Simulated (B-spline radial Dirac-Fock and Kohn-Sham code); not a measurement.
**Ionisation of each subshell: Po⁸²⁺**

System: Po⁸²⁺ in the configuration 1s2; nuclear rms radius 5.5628 fm (A = 209).

Model: ΔSCF Dirac-Fock with Breit, self-energy and vacuum polarisation, finite nucleus, configuration average. Program: an atomic code on a B-spline grid. The model has no electron correlation. Energies are counted from the vacuum level.

All terms are in eV, carry their sign (relaxation lowers the binding energy) and add up to the binding energy; ⟨r⟩ is the mean radius of the orbital in the initial state.

| subshell | −ε (Koopmans) | relaxation | Gaunt | retardation | QED | binding energy | ⟨r⟩ (bohr) |
| --- | --- | --- | --- | --- | --- | --- | --- |
| K | 105492.0 | -2.24 | -242.35 | 0.00 | -190.18 | 105057.2 | 0.015 |

For the deepest level, K (1s), the Breit terms make up -0.231 % of the binding energy, QED -0.181 % and orbital relaxation -0.002 %.

Going to the tabulated ground configuration of the next ion removes an electron from K (1s), computed at 105057.2 eV. NIST lists 105064.3 ± 0.4 eV as the ionisation energy of this species (theoretical), +7.10 eV from the computed value.
